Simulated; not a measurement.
Calculated with an electronic-structure code (gas phase, PBE0-D4/def2-TZVP geometries, no zero-point term in ΔE). CCSD(T)/CBS adds triple-zeta CCSD(T) − MP2 to the extrapolated MP2 energy (def2 sets, frozen cores). This one scheme is used for every species. DFT in def2-TZVPP. B3LYP here is the variant with VWN-RPA as its local correlation; programs differ in this. def2 core potentials past Kr. For Sn outer-core shells are correlated without core-valence functions, which leaves a few kJ/mol of doubt a bond. One conformer a species, not always the lowest.

`BN[SiH2]C` + `C[NH][SnH2][F]` → `BN[SiH2]NC` + `[CH3][SnH2][F]`  (redistribution)

| level | ΔE (kJ/mol) | difference from CCSD(T)/CBS |
| --- | --- | --- |
| PBE-D4 | -42.3 | 3.8 |
| r2SCAN-D4 | -45.3 | 0.8 |
| B3LYP-D4 | -47.0 | -0.9 |
| B2PLYP | -46.5 | -0.4 |
| PBE | -41.9 | 4.2 |
| r2SCAN | -45.0 | 1.1 |
| B3LYP | -46.6 | -0.5 |
| HF/def2-TZVPP | -51.1 | -5.0 |
| SCS-MP2/def2-TZVPP | -47.2 | -1.1 |
| CCSD/def2-TZVPP | -48.2 | -2.1 |
| CCSD(T)/def2-TZVPP | -46.8 | -0.7 |
| HF/def2-QZVPP | -51.1 | -5.0 |
| MP2/def2-QZVPP | -47.5 | -1.4 |
| SCS-MP2/def2-QZVPP | -46.9 | -0.8 |
| HF/CBS(def2) | -51.1 | -5.0 |
| CCSD/CBS(def2) | -47.5 | -1.4 |
| CCSD(T)/CBS | -46.1 | 0 |

Largest T1 diagnostic among the species: 0.013.

From PBE to PBE0 (25 % exact exchange), in def2-TZVPP and without D4, ΔE moves by −4.1 kJ/mol. In def2-TZVPP, CCSD(T) changes the Hartree–Fock value by +4.3 kJ/mol (the triples alone add +1.3 kJ/mol) and MP2 changes it by +3.1 kJ/mol.

CCSD(T)/CBS has its own doubt, a few kJ/mol and more with outer-core shells, so smaller differences from it don't rank the levels.

Wall-clock times of runs on species here (8 to 14 atoms): PBE-D4/def2-TZVPP single point (4 runs), 1.7 to 4.6 s each on 2 to 4 threads; r2SCAN-D4/def2-TZVPP single point (4 runs), 3 to 8 s each on 2 to 4 threads; CCSD(T)/def2-QZVPP single point, 17 s on one NVIDIA H100 GPU, with 2 threads; PBE0-D4/def2-TZVP vibrational analysis (3 runs), 89 s to 3.8 min each on 2 to 4 threads. They ran on AMD EPYC 7B13 or Arm Neoverse V2 (where recorded). Some hosts and some GPUs were shared with other jobs. The program was a development build.
